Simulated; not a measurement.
Kinetic energies: the exact non-interacting value of the Kohn-Sham orbitals and orbital-free approximations, as 100 (|E| - |E exact|)/|E exact|, negative where the magnitude is too small. Species: Ac48+ [Kr] 4d5; Sb [Kr] 4d10 5s2 5p3. Method: non-relativistic Kohn-Sham, r2SCAN, spin-polarised, spherical densities, point nucleus; meta-GGA in the generalised Kohn-Sham scheme; computed with a radial shooting solver on a logarithmic mesh with Libxc functionals. Every spin shell is full or empty, so the densities are truly spherical. Functionals are evaluated on that one density, not self-consistently.

exact (hartree): Ac48+ 22126.3; Sb 6313.61
Thomas-Fermi: Ac48+ -4.92; Sb -5.25
TF + vW: Ac48+ +32.17; Sb +36.05
TF + vW/9: Ac48+ -0.80; Sb -0.66
TF + vW/5: Ac48+ +2.50; Sb +3.01
LC94: Ac48+ -0.09; Sb +0.08
APBEK: Ac48+ -0.07; Sb +0.14
revAPBEK: Ac48+ +0.08; Sb +0.31
Perdew 92: Ac48+ -0.79; Sb -0.65
Thakkar: Ac48+ -0.85; Sb -0.56
Pearson: Ac48+ -1.00; Sb -0.90
LKT: Ac48+ +16.73; Sb +19.07
PG1: Ac48+ +13.07; Sb +14.98
DePristo-Kress: Ac48+ -0.29; Sb -0.08
Ernzerhof: Ac48+ -0.55; Sb -0.38

Timing: of two timed runs behind this, the shorter took 0.23 s of wall time and the longer 0.3 s, on one thread (processor not recorded).
